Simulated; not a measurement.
A set of 12 reactions (ligand exchange), with CCSD(T)/CBS values in kJ/mol:

```json
{"reaction": "`[F][Al]([F])[O][SiH3]` + `[OH][Sn][OH]` → `[OH][Sn][O][SiH3]` + `[OH][Al]([F])[F]`", "ΔE": "0.6"}
{"reaction": "`[OH][Ga]([Cl])[Cl]` + H–F → `[F][Ga]([Cl])[Cl]` + H₂O", "ΔE": "-15.4"}
{"reaction": "`O=C=C=C[SiH3]` + `[OH][Mg][F]` → `[F][Mg][O][SiH3]` + `C=C=C=O`", "ΔE": "-121.8"}
{"reaction": "`O[CH](F)[GeH2][F]` + HBr → `[F][GeH2][Br]` + `OCF`", "ΔE": "-118.1"}
{"reaction": "`[OH][GeH2][NH][SiH](O)O` + HCl → `[OH][GeH2][NH][SiH](O)Cl` + H₂O", "ΔE": "3.7"}
{"reaction": "`[CH3][Hf]([F])([F])[F]` + `OCC(F)(F)F` → `FC(F)(F)C[O][Hf]([F])([F])[F]` + CH₄", "ΔE": "-177.9"}
{"reaction": "`CO[Si](F)(F)F` + H₂S → `F[Si](F)(F)S` + CH₃OH", "ΔE": "61.9"}
{"reaction": "`[AlH2][CH]([AlH2])[GeH3]` + `C1N[SiH2]1` → `[AlH2][N]1C[SiH2]1` + `[AlH2][CH2][GeH3]`", "ΔE": "-80.8"}
{"reaction": "`C[SiH](S)[SiH2][AlH2]` + HCl → `C[SiH](Cl)[SiH2][AlH2]` + H₂S", "ΔE": "-19.9"}
{"reaction": "`BCBF` + HCl → `BCBCl` + H–F", "ΔE": "44.9"}
{"reaction": "`BC#N` + `CN[SiH2]N` → `BN(C)[SiH2]N` + `C#N`", "ΔE": "-95.7"}
{"reaction": "`C=C[SiH2]S[SiH](Cl)Cl` + `[AsH3]` → `C=C[SiH2][AsH2]` + `S[SiH](Cl)Cl`", "ΔE": "41.5"}
```

Program: an electronic-structure code. Geometries: PBE0-D4/def2-TZVP. ΔE: electronic, gas phase. CBS: MP2 limit from def2 TZ/QZ plus the TZ coupled-cluster correction, frozen cores. This one scheme is used for every species. DFT in def2-TZVPP. B3LYP here is the variant with VWN-RPA as its local correlation; programs differ in this. def2 core potentials past Kr. For As, Br, Ga, Ge, Hf, Mg, Sn outer-core shells are correlated without core-valence functions, which leaves a few kJ/mol of doubt a bond. Scalar relativity is left out up to krypton. Each species was taken in one conformer, which may not be the lowest. Close contacts that the SMILES don't draw, and that count in the energies: Al···S 2.52 Å in `C[SiH](S)[SiH2][AlH2]`; Al···Cl 2.52 Å in `C[SiH](Cl)[SiH2][AlH2]`.

Problem. Give the mean, mean absolute and largest difference (level minus CCSD(T)/CBS, kJ/mol) for: PBE-D4, PBE0-D4, B3LYP-D4, ωB97X-V, B2PLYP, PBE, r2SCAN, PBE0, B3LYP, SCS-MP2/def2-TZVPP, CCSD/def2-TZVPP, MP2/def2-QZVPP, SCS-MP2/def2-QZVPP, MP2/CBS(def2). (Best estimate.)

Solution. The calculation gave: 
| level | mean | mean absolute | largest |
| --- | --- | --- | --- |
| PBE-D4 | 0.9 | 5.9 | -17.1 |
| PBE0-D4 | 0.4 | 4.2 | -10.7 |
| B3LYP-D4 | -0.3 | 3.8 | -8.8 |
| ωB97X-V | 0.0 | 3.0 | 7.7 |
| B2PLYP | -1.2 | 5.0 | -9.8 |
| PBE | 0.4 | 6.7 | -17.4 |
| r2SCAN | 0.1 | 3.6 | 6.7 |
| PBE0 | -0.1 | 5.5 | -11.0 |
| B3LYP | -1.0 | 6.7 | 13.4 |
| SCS-MP2/def2-TZVPP | -1.2 | 3.7 | -9.8 |
| CCSD/def2-TZVPP | 0.1 | 3.7 | 7.2 |
| MP2/def2-QZVPP | -1.5 | 2.8 | -6.2 |
| SCS-MP2/def2-QZVPP | -1.4 | 3.3 | -7.4 |
| MP2/CBS(def2) | -1.6 | 3.2 | -6.7 |

The largest T1 diagnostic in the set is 0.018, for `C=C=C=O` (customary mark 0.02).

CCSD(T)/CBS is a level of theory with its own doubt, and the functionals carry their triple-zeta basis error, so these figures describe this set and don't rank the functionals.

Wall times of runs on species here (2 to 14 atoms): PBE-D4/def2-TZVPP single point (43 runs), 0.2 to 15 s each on 2 to 4 threads, plus one NVIDIA H100 GPU for 4 of the runs; B3LYP-D4/def2-TZVPP single point (43 runs), 0.25 to 9.5 s each on 2 to 4 threads, plus one NVIDIA H100 GPU for 4 of the runs; wB97X-V/def2-TZVPP single point (43 runs), 0.4 to 15 s each on 2 to 4 threads, plus one NVIDIA H100 GPU for 4 of the runs; MP2/def2-QZVPP single point (31 runs), 3.9 to 36 s each on 2 to 4 threads, plus one NVIDIA H100 GPU for 4 of the runs; PBE0-D4/def2-TZVP relaxation (43 runs), 0.6 to 64 s each on 2 to 4 threads, plus one NVIDIA H100 GPU for 4 of the runs; PBE0-D4/def2-TZVP vibrational analysis (36 runs), 0.8 s to 4.5 min each on 2 to 4 threads, plus one NVIDIA H100 GPU for one of the runs. They ran on various AMD EPYC, Arm Neoverse and Intel Xeon processors (where recorded). Some hosts and some GPUs were shared with other jobs. The program was a development build.
